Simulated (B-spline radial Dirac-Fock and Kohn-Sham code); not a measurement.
# Atomic polonium: differential elastic cross section for electrons at 20.2 keV

Method: relativistic (Dirac) partial waves in the static field of the Dirac-Fock atom with Furness-McCarthy exchange, without polarisation or absorption potentials. Computed with an atomic code on a B-spline grid.

| θ (°) | dσ/dΩ (Å²/sr) | Sherman function |
| --- | --- | --- |
| 5 | 3.89 | 0.000 |
| 10 | 0.509 | 0.001 |
| 15 | 0.148 | 0.000 |
| 20 | 0.0643 | -0.004 |
| 25 | 0.0339 | -0.010 |
| 30 | 0.0196 | -0.012 |
| 35 | 0.0122 | -0.006 |
| 40 | 0.00801 | 0.009 |
| 45 | 0.00554 | 0.033 |
| 50 | 0.00398 | 0.062 |
| 55 | 0.00296 | 0.091 |
| 60 | 0.00227 | 0.114 |
| 65 | 0.00180 | 0.124 |
| 70 | 0.00146 | 0.116 |
| 75 | 0.00122 | 0.088 |
| 80 | 0.00105 | 0.041 |
| 85 | 0.000921 | -0.022 |
| 90 | 0.000833 | -0.093 |
| 95 | 0.000774 | -0.164 |
| 100 | 0.000735 | -0.228 |
| 105 | 0.000713 | -0.278 |
| 110 | 0.000703 | -0.314 |
| 115 | 0.000703 | -0.333 |
| 120 | 0.000710 | -0.338 |
| 125 | 0.000721 | -0.331 |
| 130 | 0.000736 | -0.316 |
| 135 | 0.000752 | -0.293 |
| 140 | 0.000769 | -0.266 |
| 145 | 0.000786 | -0.235 |
| 150 | 0.000802 | -0.203 |
| 155 | 0.000816 | -0.170 |
| 160 | 0.000829 | -0.136 |
| 165 | 0.000839 | -0.102 |
| 170 | 0.000846 | -0.068 |
| 175 | 0.000851 | -0.034 |

The total elastic cross section is 0.655 Å², the first transport cross section 0.0179 Å² and the second, weighted with (3/2) sin²θ, 0.0317 Å². The mean deflection is ⟨1 − cos θ⟩ = 0.0273, and 0.72 % of the collisions scatter beyond 90°.

On this grid of angles the cross section has a minimum near 115°.

Phase shifts modulo π (rad) for κ = −1 to −5: -0.083, 1.465, 0.451, -0.249, -0.751.
